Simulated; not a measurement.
## Worked example: C2H7BrSi + GeH3F → C2H7FSi + GeH3Br

Gas-phase species: C2H7BrSi `CC[SiH2]Br`, singlet; GeH3F (fluorogermane) `[F][GeH3]`, singlet; C2H7FSi `CC[SiH2]F`, singlet; GeH3Br `[GeH3][Br]`, singlet. The partners trade Br for F: Si–Br and Ge–F bonds give way to Si–F and Ge–Br.

Shapes, held fixed at every level: PBE0-D4/def2-TZVP. Flexible molecules stand in one conformer, not always the lowest. Programs: an electronic-structure code. The zero-point and thermal change to 298 K, harmonic and unscaled (PBE0-D4/def2-TZVP), is +0.6 kJ/mol.

At CCSD(T)/def2-TZVPP; 1 Eh = 2625.50 kJ/mol:

| species | energy (Eh) |
| --- | --- |
| C2H7BrSi | -2942.090787 |
| GeH3F | -2177.169981 |
| C2H7FSi | -469.141404 |
| GeH3Br | -4650.143558 |

Problem. Work out ΔH(298 K) of the reaction at this level.

Solution. 
1. Products less reactants: (-469.141404) + (-4650.143558) − [(-2942.090787) + (-2177.169981)] = -0.024194 Eh = -63.5 kJ/mol.
2. With the thermal change: -63.5 + (+0.6) = -62.9 kJ/mol.

Other levels give -64.8 (CCSD/def2-TZVPP) to -51.8 kJ/mol (MP2/def2-SVP). No measured value is set beside it here. Relativity is left out for Br, Ge. Outer-core shells of Br, Ge are correlated, in sets that cover them unevenly.

Cost: 24 timed runs behind this (inputs of 5 to 11 atoms) needed 1.1 s to 1.9 min of wall time each (median 4.7 s), on 2 to 4 threads of various AMD EPYC, Arm Neoverse and Intel Xeon processors (where recorded), plus one NVIDIA H100 GPU for 2 of the runs. Some hosts and some GPUs were shared with other jobs. The program was a development build.
